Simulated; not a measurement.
All-electron atom: I+ in [Kr] 4d10 5s1 5p4 5d1 (not the ground configuration).

Method: scalar-relativistic Kohn-Sham, LDA (Slater exchange, Perdew-Wang correlation), spin-unpolarised, spherical densities, finite nucleus; Fermi nuclear charge, rms radius 4.75 fm; computed with a radial shooting solver on a logarithmic mesh with Libxc functionals.

Energy parts (hartree):
| part | energy |
|---|---|
| total | -7109.10810 |
| kinetic | 7459.69897 |
| electron-nucleus | -17180.71517 |
| Hartree | 2786.57271 |
| exchange-correlation | -174.66462 |

Orbitals (lengths in bohr, moments of r in powers of bohr; r(max) is where P^2 peaks):
| orbital | occ. | eigenvalue (hartree) | <r^2> | r(max) | <r^4> | <1/r> |
|---|---|---|---|---|---|---|
| 1s | 2 | -1211.269 | 0.001006 | 0.01756 | 2.650e-06 | 56.78 |
| 2s | 2 | -187.6319 | 0.01622 | 0.09922 | 0.0004516 | 13.01 |
| 2p | 6 | -168.5665 | 0.01283 | 0.07950 | 0.0003260 | 12.45 |
| 3s | 2 | -38.27413 | 0.1131 | 0.2860 | 0.01944 | 4.660 |
| 3p | 6 | -32.09368 | 0.1132 | 0.2796 | 0.02040 | 4.433 |
| 3d | 10 | -22.80711 | 0.09871 | 0.2315 | 0.01779 | 4.198 |
| 4s | 2 | -7.14430 | 0.6186 | 0.6801 | 0.5640 | 1.890 |
| 4p | 6 | -5.20249 | 0.7144 | 0.7145 | 0.7779 | 1.731 |
| 4d | 10 | -2.36784 | 0.9860 | 0.7775 | 1.659 | 1.447 |
| 5s | 1 | -1.09321 | 3.960 | 1.663 | 23.50 | 0.6981 |
| 5p | 4 | -0.67033 | 5.677 | 1.928 | 50.31 | 0.5789 |
| 5d | 1 | -0.20514 | 16.41 | 3.001 | 467.7 | 0.3402 |

The highest occupied level is 5d at -5.582 eV. Summed over all electrons, <r^2> = 60.47 bohr^2, which gives a Langevin (diamagnetic) susceptibility term of -47.9 x 10^-6 cm^3/mol. The electron density at the nucleus is 2.559e+05 e/bohr^3 (large components only).

Time and hardware: the calculation behind this took 0.15 s of wall time on one thread (processor not recorded).
